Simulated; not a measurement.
input.yaml

```yaml
crystal:
  periodic: [false, false, false]
  atoms:
    - { symbol: B, position_ang: [0.052684, -0.295227, -0.026522] }
    - { symbol: H, position_ang: [-0.045857, -0.307719, 1.200409] }
    - { symbol: C, position_ang: [1.422069, -0.09088, -0.765119] }
    - { symbol: H, position_ang: [1.665728, -0.978794, -1.377667] }
    - { symbol: H, position_ang: [1.350908, 0.760883, -1.46514] }
    - { symbol: H, position_ang: [2.267368, 0.097562, -0.084733] }
    - { symbol: O, position_ang: [-1.066939, -0.570206, -0.758858] }
    - { symbol: H, position_ang: [-1.852528, -0.68322, -0.190729] }
    - { symbol: F, position_ang: [-0.123276, 2.200484, 0.764057] }
    - { symbol: H, position_ang: [-0.003355, 1.422518, 1.297401] }
basis:
  gaussian: { orbitals: "6-31G*" }
hamiltonian:
  xc: pbe
  dispersion: d4
md:
  timestep: 0.5
  n_steps: 200
  ensemble: nve
  temperature: 100.0
  initial_velocities: maxwell_boltzmann
  seed: 7621
```

Launched with:

```bash
$ dft run input.yaml --threads 1 --pin off --max-ram 2048MiB --backend cpu --events-out ev --progress --plain --runs-dir out
```

Hardware: 1 thread of Arm Neoverse V2 (shared host).

**Question.** Roughly how long does this run take, and how much memory?

**Answer.** 5.9 min, with a peak of 0.12 GiB, for 201 ionic steps.
